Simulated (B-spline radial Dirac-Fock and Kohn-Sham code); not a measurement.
Binding energies of Cm¹⁹⁺

System: Cm¹⁹⁺, configuration 1s2 2s2 2p6 3s2 3p6 3d10 4s2 4p6 4d10 4f14 5s2 5p6 5d9; nuclear rms radius 5.8153 fm (A = 247).

These are calculated numbers from a radial finite-basis atomic code; the model is Dirac-Fock energy differences between relaxed states, corrected for Breit and QED terms. No correlation. Energies are counted from the vacuum level. Subshells whose hole state is unreliable or did not converge are left out.

All terms are in eV, carry their sign (relaxation lowers the binding energy) and add up to the binding energy; ⟨r⟩ is the mean radius of the orbital in the initial state.

| subshell | −ε (Koopmans) | relaxation | Breit | self-energy | vacuum polarisation | binding energy | ⟨r⟩ (bohr) |
| --- | --- | --- | --- | --- | --- | --- | --- |
| 1s | 129602.3 | -99.34 | -557.40 | -406.79 | 108.31 | 128647.1 | 0.013 |
| 2s | 25125.6 | -55.81 | -70.86 | -68.52 | 17.72 | 24948.2 | 0.053 |
| 2p1/2 | 24252.8 | -61.96 | -117.32 | -7.50 | 2.44 | 24068.5 | 0.043 |
| 2p3/2 | 19508.5 | -54.99 | -60.52 | -6.38 | -0.51 | 19386.1 | 0.053 |
| 3s | 6814.9 | -28.13 | -14.36 | -16.13 | 4.18 | ? | 0.138 |
| 3p1/2 | 6417.5 | -29.82 | -24.10 | -2.20 | 0.64 | 6362.0 | 0.129 |
| 3p3/2 | 5301.1 | -26.07 | -11.64 | -1.73 | -0.16 | 5261.5 | 0.148 |
| 3d3/2 | 4681.8 | -29.86 | -10.49 | 0.97 | -0.18 | 4642.2 | 0.128 |
| 4s | 2115.5 | -9.65 | -3.48 | -4.39 | 1.15 | 2099.1 | 0.298 |
| 4p1/2 | 1932.8 | -9.86 | -5.90 | -0.53 | 0.17 | 1916.7 | 0.296 |
| 4p3/2 | 1630.6 | -8.08 | -2.48 | -0.41 | -0.05 | 1619.6 | 0.332 |
| 4d3/2 | 1340.9 | -8.41 | -1.92 | 0.29 | -0.05 | 1330.8 | 0.327 |
| 4f5/2 | 903.6 | -8.91 | -0.20 | 0.26 | -0.04 | 894.7 | 0.322 |
| 4f7/2 | 888.8 | -8.63 | 0.19 | 0.20 | -0.04 | 880.5 | 0.327 |
| 5s | 780.9 | -1.72 | -0.92 | -1.19 | 0.31 | 777.4 | 0.607 |
| 5p1/2 | 703.4 | -1.65 | -1.48 | -0.13 | 0.04 | 700.2 | 0.624 |
| 5p3/2 | 623.6 | -1.24 | -0.59 | -0.10 | -0.02 | 621.6 | 0.688 |
| 5d | 496.2 | -1.03 | -0.26 | 0.06 | -0.01 | 494.9 | 0.755 |

Question: Which binding energy belongs in the row of 3s?

Answer: 6760.5 eV, the sum of the terms in that row (to rounding).

For the deepest level, K (1s), the Breit terms make up -0.433 % of the binding energy, QED -0.232 % and orbital relaxation -0.077 %.

Spin-orbit splittings: 2p 4682.4 eV, 3p 1100.5 eV, 4p 297.1 eV, 4f 14.14 eV, 5p 78.53 eV.

Going to the tabulated ground configuration of the next ion removes an electron from O4,5 (5d), computed at 494.9 eV. NIST lists 489 ± 4 eV as the ionisation energy of this species (theoretical), -5.92 eV from the computed value. Where a p, d or f shell is open in either ion the computed value averages over both j values and all terms, while the table refers to the lowest levels; that difference holds spin-orbit splitting (largest in heavy or highly charged ions), term energies where several electrons share open shells, and correlation, and it can reach 10 % or more.
